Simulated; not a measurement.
Cost and result up the ladder for GaMe2(iBu) (C6H15Ga) (22 atoms). Charge 0, multiplicity 1. Geometry: PBE-D4/def2-SVP.

Cartesian coordinates in Å:
```
C -1.697 -1.751 -1.364
C -2.524 0.943 0.555
C 0.606 0.828 -0.962
C 1.681 0.468 0.086
C 1.930 -1.045 0.145
C 1.329 1.019 1.474
Ga -1.190 0.012 -0.591
H -2.605 -1.651 -1.995
H -1.955 -2.462 -0.550
H -0.891 -2.201 -1.977
H -2.698 0.350 1.478
H -3.505 1.019 0.040
H -2.201 1.959 0.854
H 0.486 1.932 -1.013
H 0.937 0.493 -1.970
H 2.642 0.946 -0.222
H 1.023 -1.588 0.497
H 2.754 -1.299 0.843
H 2.188 -1.456 -0.852
H 0.397 0.553 1.867
H 1.158 2.115 1.446
H 2.134 0.818 2.211
```

The program on 4 threads of Arm Neoverse V2 on a shared host. Times are rough, and most runs start from the orbitals of an earlier one. PBE0-D4/def2-TZVP serves as the yardstick here, not as an exact answer. Differences are given only for rows in sets of like size (and for xTB, whose basis is part of the method), since another set adds its own error. Binding counts from free atoms at the same level (C triplet, Ga doublet, H doublet; other spins of the atoms weren't run), without zero-point energy or a counterpoise term.

LC-ωPBE has ω = 0.4 bohr⁻¹. B3LYP takes the VWN-RPA correlation. Correlated methods freeze 15 core orbitals; core or outer-core shells of Ga are correlated, in sets that lack core-valence functions.

Correlated methods converge slowly with the basis.

| level | functions | wall time |
| --- | --- | --- |
| PBE-D4/def2-SVP | 191 | 2.6 s |
| PBE0-D4/def2-SVP | 191 | 4.1 s |
| PBE-D4/def2-TZVP (with forces) | 324 | 6 s |
| LC-ωPBE/def2-TZVP | 324 | 6.5 s |
| B3LYP-D4/def2-TZVP | 324 | 8.5 s |
| MP2/def2-TZVP | 324 | 9.5 s |
| r2SCAN-D4/def2-TZVP | 324 | 9.5 s |
| PBE0-D4/def2-TZVP | 324 | 11 s |

Problem. Estimate what each level gives for the binding energy per atom (eV).

Solution. 
```json
{"level": "PBE-D4/def2-SVP", "binding energy per atom (eV)": "3.99", "difference from PBE0-D4/def2-TZVP (eV)": "–"}
{"level": "PBE0-D4/def2-SVP", "binding energy per atom (eV)": "3.96", "difference from PBE0-D4/def2-TZVP (eV)": "–"}
{"level": "PBE-D4/def2-TZVP (with forces)", "binding energy per atom (eV)": "3.96", "difference from PBE0-D4/def2-TZVP (eV)": "0.04"}
{"level": "LC-ωPBE/def2-TZVP", "binding energy per atom (eV)": "3.90", "difference from PBE0-D4/def2-TZVP (eV)": "-0.02"}
{"level": "B3LYP-D4/def2-TZVP", "binding energy per atom (eV)": "3.90", "difference from PBE0-D4/def2-TZVP (eV)": "-0.02"}
{"level": "MP2/def2-TZVP", "binding energy per atom (eV)": "3.82", "difference from PBE0-D4/def2-TZVP (eV)": "-0.11"}
{"level": "r2SCAN-D4/def2-TZVP", "binding energy per atom (eV)": "3.92", "difference from PBE0-D4/def2-TZVP (eV)": "-0.01"}
{"level": "PBE0-D4/def2-TZVP", "binding energy per atom (eV)": "3.93", "difference from PBE0-D4/def2-TZVP (eV)": "0.00"}
```
